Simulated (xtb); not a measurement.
C₄H₈NO (SMILES [CH2]C(=O)N(C)C), doublet, at a GFN2-xTB geometry; GFN2-xTB in xtb.

Starting point, a job that works:

The xtb input:
```
$ xtb mol.xyz --gfn 2 --chrg 0 --uhf 1 --json

# file mol.xyz
14

C      1.65976568    -0.94200713    -0.15316346
C      0.79434405     0.14846511     0.13409617
O      1.20802231     1.20512703     0.61524242
N     -0.55375410    -0.02185898    -0.12037189
C     -1.46771921     1.00555948     0.30337301
C     -1.12854011    -1.21496915    -0.68598781
H      1.31825804    -1.92677478    -0.40461224
H      2.71033890    -0.79143733     0.01272719
H     -2.06699405     1.35635046    -0.54033177
H     -2.13777724     0.63240220     1.08330828
H     -0.87815217     1.83123658     0.69893060
H     -0.57182946    -1.53955070    -1.56552403
H     -1.15861846    -2.03536458     0.03950843
H     -2.15022780    -0.99715512    -0.99325006
```

It converges to -19.56273 Eh.

Edit:
```diff
-H      2.71033890    -0.79143733     0.01272719
+H     2.71033890   -0.79143733
```

Question: What happens when this is run?

Answer: The z coordinate of atom 8 was lost. The program stops before any SCF cycle: `-1- Error: Could not parse coordinates from xyz file`.

Edit:
```diff
-$ xtb mol.xyz --gfn 2 --chrg 0 --uhf 1 --json
+$ xtb mol.xyz --gfn 2 --chrg 0 --uhf 1 --alpb hexxane --json
```

Question: Predict the outcome of the edited job.

Answer: The solvent name is misspelt. The program stops before any SCF cycle: `-1- solv_model_loadInternalParam: solvent: 'hexxane' is not parametrized`.

Edit:
```diff
-H      2.71033890    -0.79143733     0.01272719
+Hh     2.71033890   -0.79143733    0.01272719
```

Question: What does the program do after this edit?

Answer: The element symbol of atom 8 was typed as Hh. The program stops before any SCF cycle: `-1- Error: Cannot map symbol to atomic number`.

Edit:
```diff
 14
-
```

Question: What happens when this is run?

Answer: The XYZ file lacks its comment line. The program stops before any SCF cycle: `-1- Error: Atom number missmatch in xyz file`.
